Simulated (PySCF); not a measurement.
# `C#C[C@@H]1C=C(F)[C@@H]1Br`, C₆H₄BrF

Geometry:
```tsv
atom	x (Å)	y (Å)	z (Å)
C1	2.602	-0.294	0.153
C2	1.508	0.082	-0.153
C3	0.175	0.513	-0.490
C4	-0.642	1.058	0.672
C5	-1.529	0.076	0.592
F6	-2.642	-0.227	1.252
C7	-0.915	-0.611	-0.583
Br8	-0.310	-2.443	-0.300
H9	3.566	-0.617	0.410
H10	0.199	1.160	-1.372
H11	-0.509	1.920	1.294
H12	-1.503	-0.619	-1.500
```

Computed with TDDFT CAM-B3LYP/aug-cc-pVDZ circular dichroism and optical rotation, one conformer, gas phase (PySCF 2.14.0). Geometry: GFN2-xTB.

The calculation is non-relativistic, which matters for the atoms heavier than Zn.

(1) Assign R or S to each stereocentre.

(2) Which excitations and rotatory strengths does the calculation give?

## Answers

(1) C3 S, C7 R.

(2) Rotatory strengths R in 10⁻⁴⁰ esu² cm², velocity form and length form (origin at the centre of mass); f in length form.
```tsv
state	E (eV)	λ (nm)	f	R (velocity)	R (length)	main
1	5.81	213	0.001	-7.2	-6.9	HOMO−1→LUMO 0.69, HOMO−4→LUMO 0.13
2	5.86	211	0.010	+14.4	+14.9	HOMO−2→LUMO 0.54, HOMO→LUMO 0.21
3	6.29	197	0.037	+32.6	+32.9	HOMO→LUMO 0.55, HOMO−2→LUMO 0.18
4	6.40	194	0.017	-0.6	-0.5	HOMO−1→LUMO+5 0.17, HOMO−1→LUMO+7 0.13
5	6.63	187	0.003	-6.2	-6.4	HOMO−1→LUMO+6 0.10
6	6.70	185	0.062	-3.1	-3.2	HOMO→LUMO+1 0.19, HOMO→LUMO+6 0.10
7	6.81	182	0.008	+32.9	+33.1	HOMO→LUMO+1 0.45, HOMO−3→LUMO 0.11
8	6.94	179	0.006	+17.9	+17.9	HOMO−4→LUMO 0.33, HOMO−1→LUMO 0.20
```

Among the states computed, the strongest CD band (largest |R|) is state 7. The largest dissymmetry factor in size, g = 4R/(D+G), with D and G the electric and magnetic dipole strengths, is +0.043 for state 7 (velocity form, f = 0.008), among bands with |R| over 0.5. The mirror image has the same energies and oscillator strengths and all R with the opposite sign.

Run time: the PySCF run behind this (12 atoms in its input) took 2.6 min on one thread of Arm Neoverse V1, with a peak memory of 1.2 GiB. The host was shared with other jobs, which can slow a run.
